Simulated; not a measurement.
Reaction (redistribution): `[CH3][GeH]([Cl])[CH]=O` + `CBOC` → `[CH3][GeH]([CH3])[Cl]` + `CBOC=O`

Isolated molecules relaxed with PBE0-D4/def2-TZVP; ΔE leaves out vibrations. CCSD(T)/CBS adds triple-zeta CCSD(T) − MP2 to the extrapolated MP2 energy (def2 sets, frozen cores). Functionals use def2-TZVPP. B3LYP here is the variant with VWN-RPA as its local correlation; programs differ in this. For Ge outer-core shells are correlated without core-valence functions, which leaves a few kJ/mol of doubt a bond. Scalar relativity is left out up to krypton. One conformer a species, not always the lowest.

```
             level  ΔE (kcal/mol)
         r2SCAN-D4          -27.6
           ωB97X-V          -26.8
            r2SCAN          -27.6
             B3LYP          -24.9
     HF/def2-TZVPP          -28.1
CCSD(T)/def2-TZVPP          -26.6
     HF/def2-QZVPP          -28.0
SCS-MP2/def2-QZVPP          -26.8
```

Task: What does CCSD(T)/CBS give? (An estimate is asked.)

Result: the program gave: -26.5 kcal/mol. The listed levels differ from it by -1.1, -0.3, -1.1, 1.6, -1.6, -0.1, -1.5, -0.3 kcal/mol.

Largest T1 diagnostic among the species: 0.015.

From PBE to PBE0 (25 % exact exchange), in def2-TZVPP and without D4, ΔE moves by −1.8 kcal/mol.

CCSD(T)/CBS has its own doubt, a few kJ/mol and more with outer-core shells, so smaller differences from it don't rank the levels.

Wall times of runs on species here (10 to 11 atoms): PBE0-D4/def2-TZVPP single point (4 runs), 2.3 to 3.6 s each; wB97X-V/def2-TZVPP single point (4 runs), 6 to 10 s each; PBE0-D4/def2-TZVP relaxation (4 runs), 15 to 75 s each; CCSD(T)/def2-TZVPP single point (4 runs), 94 s to 3.3 min each. They ran on 2 to 4 threads of Arm Neoverse V2 or Intel Xeon Platinum 8488C (where recorded). Some hosts were shared with other jobs. The program was a development build.
